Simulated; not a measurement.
Dynamic dipole polarisability and lines of the astatine ion At17+, [Xe] 4f14. Calculated with a radial shooting solver on a logarithmic mesh with Libxc functionals: scalar-relativistic Kohn-Sham, exchange-only LDA, spin-polarised, spherical densities, finite nucleus; Fermi nuclear charge, rms radius of each element as measured or else 0.836 A^(1/3) + 0.57 fm. Time-dependent linear response with the Hartree and adiabatic exchange-only LDA kernel, continuum included through the Sternheimer equations, no spin-orbit coupling, so fine structure and intercombination lines are absent. Lines are the poles of the dipole polarisability below minus the highest occupied eigenvalue, found on a grid refined at the orbital gaps; the lowest seven at most are given, and weak or close lines can be missed. The first line takes the name of the lowest orbital gap if no other gap lies below it; otherwise a line is named after a gap within 0.6 % of it, if that gap stands alone.

photon energy (eV)  alpha (bohr^3)
0                           0.4504
7.134                       0.4520
35.670                      0.4945
64.207                      0.6454
92.743                       1.438
121.28                      -1.122
149.82                     -0.1080
178.35                     -0.2285
206.89                     -0.4094
235.42                    -0.05764
263.96                     0.05584
292.50                     0.05135

Lines (eV, oscillator strength): 107.81 (11.50 nm, 5p-5d), f = 5.33; 167.14 (7.418 nm, 5p-6s), f = 1.05; 200.85 (6.173 nm, unassigned), f = 1.05; 239.19 (5.184 nm, 5p-6d), f = 0.0420; 268.77 (4.613 nm, 5p-7s), f = 0.236; 276.57 (4.483 nm, unassigned), f = 0.108. Higher lines, where found, are left out when the end of the mesh affects them. Those listed give 87 % of the static polarisability (sum of f/w^2). Orbital energy gaps for comparison: 5p-5d 91.345 eV; 5p-6s 166.53 eV; 4f-5d 196.38 eV; 5p-6d 237.79 eV; 5p-7s 268.60 eV.

Timing: the run behind this took 14 s of wall time on one thread (processor not recorded).
